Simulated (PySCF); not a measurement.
Screening by computed properties: pick the candidate that meets the target.

Species are written as SMILES; each is one conformer at its optimised geometry, gas phase (atoms past krypton carry core potentials, spin–orbit coupling is left out); the electronic structure was computed with PySCF and density fitting.

Dipoles, sizes and rotational constants follow the conformer. The torsions of the flexible species, by atom-mapped SMILES:
- `[GeH3:1][O:2][c:3]1[cH:4][cH:5][o:6][cH:7]1`: Ge1–O2–C3–C4 180°
- `[SH:1][SiH:2]1[NH:3][SiH2:4][NH:5]1`: H–S1–Si2–N3 50°
- `[CH3:1][O:2][CH2:3][C@@H:4]([F:5])[Cl:6]`: C1–O2–C3–C4 -176°, O2–C3–C4–F5 66°

The conformers of `CCOC(=O)C(F)C(=O)OCC` aren't listed.

(1) Wanted: vertical ionisation energy between 9 eV and 11 eV (ΔSCF CAM-B3LYP/def2-SVPD) and HOMO energy below -9 eV (CAM-B3LYP/def2-SVPD), at PBE0-D3(BJ)/def2-SVP geometries. Which candidate meets both?
A. `COC[C@@H](F)Cl`
B. `BOC`
C. `[SiH2]1N[SiH](S)N1`
D. `[GeH3][O]c1ccoc1`

(2) Wanted: dipole moment above 2 D (CAM-B3LYP/def2-SVPD) and static isotropic polarisability above 50 au (CAM-B3LYP/def2-SVPD), at PBE0-D3(BJ)/def2-SVP geometries. Which candidate meets both?
A. `[H]B([H])OC`
B. `COC[C@@H](F)Cl`
C. `[H][Ga]([H])[O]C`
D. `[GeH3][O]c1ccoc1`

(3) Wanted: HOMO–LUMO gap above 10 eV (CAM-B3LYP/def2-SVPD) and lowest singlet excitation above 6.2 eV (TDDFT CAM-B3LYP/def2-SVPD), at PBE0-D3(BJ)/def2-SVP geometries. Which candidate meets both?
A. `CCOC(=O)C(F)C(=O)OCC`
B. `[H]B([H])OC`
C. `S[SiH]1N[SiH2]N1`
D. `[N]#[W]([Cl])([Cl])[Cl]`
E. `[GeH3][O]c1ccoc1`

(4) Wanted: lowest triplet excitation (Tamm–Dancoff) below 5.4 eV (TDA CAM-B3LYP/def2-SVPD) and electronic spatial extent ⟨r²⟩ about the centre of nuclear charge above 1100 bohr² (CAM-B3LYP/def2-SVPD), at PBE0-D3(BJ)/def2-SVP geometries. Which candidate meets both?
A. `[H]B([H])OC`
B. `COC[C@@H](F)Cl`
C. `[H][Ga]([H])[O]C`
D. `[GeH3][O]c1ccoc1`

Results:

(1) A. Computed values:
| species | vertical ionisation energy | HOMO energy |
| --- | --- | --- |
| [GeH3][O]c1ccoc1 | 8.27 eV | -7.53 eV |
| [SiH2]1N[SiH](S)N1 | 9.33 eV | -8.58 eV |
| COC[C@@H](F)Cl | 10.48 eV | -9.51 eV |
| BOC | 11.32 eV | -10.07 eV |

(2) B. Computed values:
```csv
species,dipole moment,static isotropic polarisability
[H][Ga]([H])[O]C,1.21 D,47.3 au
[GeH3][O]c1ccoc1,1.45 D,80.5 au
[H]B([H])OC,1.68 D,33.6 au
COC[C@@H](F)Cl,2.64 D,58.8 au
```

(3) B. Computed values:
```csv
species,HOMO–LUMO gap,lowest singlet excitation
[N]#[W]([Cl])([Cl])[Cl],7.88 eV,3.77 eV
[GeH3][O]c1ccoc1,8.17 eV,5.42 eV
S[SiH]1N[SiH2]N1,9.26 eV,6.09 eV
CCOC(=O)C(F)C(=O)OCC,10.41 eV,5.84 eV
[H]B([H])OC,10.74 eV,6.33 eV
```

(4) D. Computed values:
```csv
species,lowest triplet excitation (Tamm–Dancoff),electronic spatial extent ⟨r²⟩ about the centre of nuclear charge
[GeH3][O]c1ccoc1,3.96 eV,1349 bohr²
[H][Ga]([H])[O]C,5.11 eV,363 bohr²
[H]B([H])OC,5.74 eV,179 bohr²
COC[C@@H](F)Cl,6.84 eV,929 bohr²
```

Time and hardware: 7 timed runs behind this (TDDFT CAM-B3LYP/def2-SVPD; inputs of 5 to 23 atoms) took 11 s to 3.7 min of wall time each (median 77 s), on 1 to 2 threads of Arm Neoverse V2 or Intel Xeon at 2.7 GHz (where recorded). Some hosts were shared with other jobs.
